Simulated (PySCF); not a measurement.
## Finite-field polarisability of Ga⁺ (gallium, charge +1)

[Ar] 3d10 4s2, closed-shell 1S. Calculation: PySCF 2.14, in aug-cc-pVTZ-PP with ECP10MDF; scalar relativity through the core potential. Frozen: 3s2 3p6 3d10. Energy changes in a uniform field (μhartree):

| axis | F (au) | HF | MP2 | CCSD | CCSD(T) |
| --- | --- | --- | --- | --- | --- |
| x | 0.0031 | -101.595 | -98.172 | -95.816 | -95.816 |
| x | 0.0062 | -406.475 | -392.784 | -383.361 | -383.361 |

(1) Derive α along x at CCSD(T) from the two fields.

(2) And the mean polarisability at each level?

## Answers

(1) With ΔE = −αF²/2 − γF⁴/24, α = −(16 ΔE(F) − ΔE(2F))/(6F²) = 19.94 bohr³.

(2) HF 21.14, MP2 20.43, CCSD 19.94, CCSD(T) 19.94 bohr³.
